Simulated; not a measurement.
RuCp2 (C10H10Ru). Total charge 0; singlet. Geometry PBE-D4/def2-SVP; atoms count from 1.

Cartesian coordinates in Å:
```
Ru 0.000 0.000 0.000
C 1.325 1.729 -0.100
C 1.617 0.841 -1.197
C 2.039 -0.423 -0.647
C 2.008 -0.316 0.790
C 1.566 1.014 1.128
H 0.990 2.770 -0.184
H 1.543 1.088 -2.263
H 2.343 -1.306 -1.222
H 2.284 -1.104 1.501
H 1.448 1.416 2.142
C -1.634 -0.791 1.209
C -1.326 -1.724 0.154
C -1.550 -1.061 -1.107
C -1.996 0.282 -0.831
C -2.048 0.448 0.600
H -1.575 -0.993 2.285
H -0.993 -2.761 0.286
H -1.417 -1.505 -2.101
H -2.263 1.039 -1.578
H -2.360 1.355 1.133
```

In the def2 sets Ru takes a core potential; there is no spin–orbit coupling.

Estimate the Mulliken populations from the PBE0/def2-TZVP orbitals of the program.


| atom | charge (e) | d electrons |
| --- | --- | --- |
| Ru1 | 0.60 | 6.59 |
| C2 | -0.19 | – |
| C3 | -0.19 | – |
| C4 | -0.19 | – |
| C5 | -0.19 | – |
| C6 | -0.19 | – |
| H7 | 0.13 | – |
| H8 | 0.13 | – |
| H9 | 0.13 | – |
| H10 | 0.13 | – |
| H11 | 0.13 | – |
| C12 | -0.19 | – |
| C13 | -0.19 | – |
| C14 | -0.19 | – |
| C15 | -0.19 | – |
| C16 | -0.19 | – |
| H17 | 0.13 | – |
| H18 | 0.13 | – |
| H19 | 0.13 | – |
| H20 | 0.13 | – |
| H21 | 0.13 | – |
Mulliken values depend strongly on the basis.

And the Mayer bond orders between heavy atoms (over 0.3)?

Ru1–C2 0.45 (2.18 Å); Ru1–C3 0.45 (2.18 Å); Ru1–C4 0.45 (2.18 Å); Ru1–C5 0.45 (2.18 Å); Ru1–C6 0.45 (2.18 Å); Ru1–C12 0.45 (2.18 Å); Ru1–C13 0.45 (2.18 Å); Ru1–C14 0.45 (2.18 Å); Ru1–C15 0.45 (2.18 Å); Ru1–C16 0.45 (2.18 Å); C2–C3 1.22 (1.44 Å); C2–C6 1.22 (1.44 Å); C3–C4 1.22 (1.44 Å); C4–C5 1.22 (1.44 Å); C5–C6 1.22 (1.44 Å); C12–C13 1.22 (1.44 Å); C12–C16 1.22 (1.44 Å); C13–C14 1.22 (1.44 Å); C14–C15 1.22 (1.44 Å); C15–C16 1.22 (1.44 Å).
